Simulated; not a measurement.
CBrSi2−: where a starting geometry ends

The starting geometry of this gas-phase singlet was optimised with GFN2-xTB.

```xyz
4

C    -1.9342   -0.3688    0.1651
Br    2.9212   -2.2653   -1.9430
Si   -0.8757   -1.3491   -0.7584
Si    0.1429   -2.8009   -2.0632
```

Q: Where would you expect an optimisation with PBE0-D3(BJ)/def2-SVPD to take it?

A: A new bond forms, giving a structure given below by its coordinates. Distances that change by over a tenth: Si3–Si4 (2.20 → 2.68 Å). Contacts that close: C1–Si4 (3.90 → 1.73 Å).

The energy falls by 3.41 eV over 20 steps:

```tsv
step	E − E(last) (eV)
1	3.406
3	2.907
5	2.825
7	2.729
9	2.375
12	0.478
14	0.014
16	0.004
18	0.000
20	0.000
```

Final geometry (Å):

```json
{"atom": "C", "x (Å)": "-1.3388", "y (Å)": "-1.4169", "z (Å)": "-0.7608"}
{"atom": "Br", "x (Å)": "2.1997", "y (Å)": "-2.1212", "z (Å)": "-1.7425"}
{"atom": "Si", "x (Å)": "0.1134", "y (Å)": "-0.6138", "z (Å)": "-0.2699"}
{"atom": "Si", "x (Å)": "-0.7200", "y (Å)": "-2.6321", "z (Å)": "-1.8262"}
```

Frequencies at the end are all real (lowest 52 cm⁻¹). Run with an electronic-structure code, 92 s on 1 thread of Arm Neoverse V2, on a shared host.
